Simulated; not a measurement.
Reactions of AlBCl2H3N (`N[BH][Al]([Cl])[Cl]`).

Gas-phase electronic energies from the program, PBE0-D4/def2-TZVP geometries. CBS: MP2 limit from def2 TZ/QZ plus the TZ coupled-cluster correction, frozen cores. This one scheme is used for every species. Functionals use def2-TZVPP. B3LYP here is the variant with VWN-RPA as its local correlation; programs differ in this. For Ge outer-core shells are correlated without core-valence functions, which leaves a few kJ/mol of doubt a bond. Scalar relativity is left out up to krypton. One conformer a species, not always the lowest.

```
                                                                        reaction  MP2/CBS(def2) (eV)  B3LYP-D4 (eV)
                `N[BH][Al]([Cl])[Cl]` + `N=C=O` → `O=C=[N][Al]([Cl])[Cl]` + `BN`               -1.66          -1.56
                     `N[BH][Al]([Cl])[Cl]` + `NC=O` → `NBNC=O` + `[Cl][AlH][Cl]`               -1.00          -0.94
      `N[BH][Al]([Cl])[Cl]` + `CN(C)[SiH3]` → `[SiH3][Al]([Cl])[Cl]` + `CN(C)BN`               -0.80          -0.83
                    `N[BH][Al]([Cl])[Cl]` + `C#C` → `C#[C][Al]([Cl])[Cl]` + `BN`               -0.85          -0.75
                `N[BH][Al]([Cl])[Cl]` + `CCNC` → `CC[N](C)[Al]([Cl])[Cl]` + `BN`               -1.21          -1.10
`N[BH][Al]([Cl])[Cl]` + `O=C=N[SiH2]Cl` → `O=C=[N][Al]([Cl])[Cl]` + `NB[SiH2]Cl`               -0.42          -0.42
                       `N[BH][Al]([Cl])[Cl]` + H₂O → `[OH][Al]([Cl])[Cl]` + `BN`               -1.58          -1.53
     `N[BH][Al]([Cl])[Cl]` + `[Cl][GeH3]` → `[Cl][Al]([Cl])[Cl]` + `N[BH][GeH3]`               -1.05          -0.90
```

(1) Give the CCSD(T)/CBS values in the same order. (An estimate is asked.)

Largest T1 diagnostic: 0.018, for `N=C=O`.

Results:

(1) Computed: -1.56, -0.96, -0.83, -0.77, -1.10, -0.43, -1.50, -1.00 eV.

Wall-clock times of runs on species here (3 to 15 atoms): PBE0-D4/def2-TZVPP single point (21 runs), 0.2 to 8.5 s each on 2 to 4 threads, plus one NVIDIA H100 GPU for one of the runs; PBE0-D4/def2-TZVP vibrational analysis (20 runs), 0.8 s to 4.6 min each on 2 to 4 threads. They ran on various AMD EPYC, Arm Neoverse and Intel Xeon processors (where recorded). Some hosts and some GPUs were shared, so the times are rough. The program was a development build.
